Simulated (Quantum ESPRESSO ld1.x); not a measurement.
Input (ld1.x (Quantum ESPRESSO 7.5)):

```
 &input
    zed=94.0,
    iswitch=1,
    rel=2,
    dft='RXC-VWN',
    config='[Ar]',
    rel_dist='energy',
    lsmall=.true.,
    prefix='ld1',
    max_out_wfc=37,
    file_charge='ld1.rho',
 /
```

Command: `OMP_NUM_THREADS=1 ld1.x < ld1.in > ld1.out`

It prints, in part:

```
     Program LD1 v.7.5 starts

     --------------------------- All-electron run ----------------------------

     dirac relativistic calculation

     atomic number is 94.00
     dft =RXC-VWN   lsd =0 sic =0 latt =0  beta=0.20 tr2=1.0E-14
     Exchange-correlation= RXC-VWN
                           (   3   2   0   0   0   0   0)
     mesh =2145 r(mesh) = 100.35413 a.u. xmin = -8.00 dx = 0.00800
     1 Ry =  13.60569312 eV, c = 137.03599908

     n l j   nl                  e(Ry)          e(Ha)          e(eV)
     Spin orbit split results
     1 0 0.5 1S 1( 2.00)     -9397.7211     -4698.8605   -127862.5088
     2 0 0.5 2S 1( 2.00)     -2159.3052     -1079.6526    -29378.8441
     2 1 0.5 2P 1( 2.00)     -2105.0416     -1052.5208    -28640.5502
     2 1 1.5 2P 1( 4.00)     -1792.0268      -896.0134    -24381.7666
     3 0 0.5 3S 1( 2.00)      -849.4404      -424.7202    -11557.2254
     3 1 0.5 3P 1( 2.00)      -829.2393      -414.6197    -11282.3759
     3 1 1.5 3P 1( 4.00)      -745.4574      -372.7287    -10142.4644
     Averaged results
     1 0     1S 1( 2.00)     -9397.7211     -4698.8605   -127862.5088
     2 0     2S 1( 2.00)     -2159.3052     -1079.6526    -29378.8441
     2 1     2P 1( 6.00)     -1896.3651      -948.1825    -25801.3611
     3 0     3S 1( 2.00)      -849.4404      -424.7202    -11557.2254
     3 1     3P 1( 6.00)      -773.3847      -386.6924    -10522.4349

     final scf error:  8.1E-15 reached in  21 iterations

     Etot =  -44873.439593 Ry,  -22436.719796 Ha, -610534.248472 eV

     Ekin =   58329.545053 Ry,   29164.772527 Ha,  793613.889998 eV
     Encl = -106967.860614 Ry,  -53483.930307 Ha,-1455371.885534 eV
     Eh   =    4103.274185 Ry,    2051.637092 Ha,   55827.889355 eV
     Exc  =    -338.398217 Ry,    -169.199108 Ha,   -4604.142291 eV
```

Run on one thread of a shared host, so times are rough (Intel(R) Xeon(R) Processor @ 2.60GHz): 0.48 s of CPU time, 0.6 s wall, 21 iterations on 2145 mesh points.
